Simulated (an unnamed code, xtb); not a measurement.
## Two structures of C2H5BrZn

Structure a is `C[CH2][Zn][Br]`, a singlet and structure b is a singlet given by its coordinates. Both are isolated molecules in the gas phase, relaxed with PBE0-D3(BJ)/def2-SVP.

a (Å):

| atom | x (Å) | y (Å) | z (Å) |
| --- | --- | --- | --- |
| C | 0.1207 | -0.9185 | -0.0380 |
| C | -1.0024 | 0.0408 | -0.4219 |
| Br | -0.2568 | 2.3866 | -3.8277 |
| Zn | -0.6559 | 1.1275 | -2.0005 |
| H | -1.2226 | 0.7342 | 0.4079 |
| H | 1.0623 | -0.3909 | 0.1821 |
| H | -0.1355 | -1.5023 | 0.8627 |
| H | 0.3391 | -1.6451 | -0.8366 |
| H | -1.9397 | -0.5118 | -0.6070 |

b (Å):

```csv
atom,x (Å),y (Å),z (Å)
C,0.4243,-0.5138,0.0641
C,-0.1068,2.0394,-2.8282
Br,0.8046,3.6661,-2.2028
Zn,0.1445,0.7354,-1.3910
H,1.4841,-0.8066,0.1371
H,-0.1685,-1.4322,-0.0726
H,0.1350,-0.0681,1.0293
H,-1.1470,2.3351,-3.0240
H,0.3624,1.7834,-3.7885
```

Close contacts (Å): C1–Zn4 1.94, C2–Br3 1.97, C2–Zn4 1.96, Br3–Zn4 3.11, C1–H5 1.10, C1–H6 1.10, C1–H7 1.10, C2–H8 1.10, C2–H9 1.10.

**Question.** Estimate which is lower in electronic energy at CCSD(T)/def2-SVP + ΔMP2/def2-TZVPP, and by roughly how much.

**Answer.** The CCSD(T)/def2-SVP + ΔMP2/def2-TZVPP calculation puts structure a lower, by 39.2 kcal/mol.

Level by level:

```
                             level              geometry  E(b) − E(a) (kcal/mol)  departure from the last row (kcal/mol)  job, with rough time for the two
              PBE0-D3(BJ)/def2-SVP  PBE0-D3(BJ)/def2-SVP                     +43.1                                    +3.9                optimisation, 45 s
                       HF/def2-SVP  PBE0-D3(BJ)/def2-SVP                     +50.2                                   +11.0           part of the CCSD(T) run
                      MP2/def2-SVP  PBE0-D3(BJ)/def2-SVP                     +45.3                                    +6.1           part of the CCSD(T) run
                  CCSD(T)/def2-SVP  PBE0-D3(BJ)/def2-SVP                     +44.9                                    +5.6                      single point
CCSD(T)/def2-SVP + ΔMP2/def2-TZVPP  PBE0-D3(BJ)/def2-SVP                     +39.2                                                        single point, 81 s
```

None of the levels shown reverses the order. The largest departure from CCSD(T)/def2-SVP + ΔMP2/def2-TZVPP is that of HF/def2-SVP, 11.0 kcal/mol. A small imaginary or near-zero mode remains, so no thermal terms are given. Levels run at GFN2-xTB geometries aren't shown. The last row adds to CCSD(T) the change of the MP2 difference between the two basis sets, here −5.6 kcal/mol, a large step that makes the value less sure.

The correlated steps freeze 16 core orbitals; the filled d shell of Br is correlated; the last core shell of Zn is correlated, in a basis made for valence electrons. Codes used: unnamed code; the last row on 2 threads of Intel(R) Xeon(R) Processor @ 2.70GHz on a shared host.

Run times: 12 timed runs behind this (inputs of 9 atoms), on 2 threads of Intel Xeon at 2.7 GHz. The machines were shared, so the times are rough. The unnamed code was a development build.
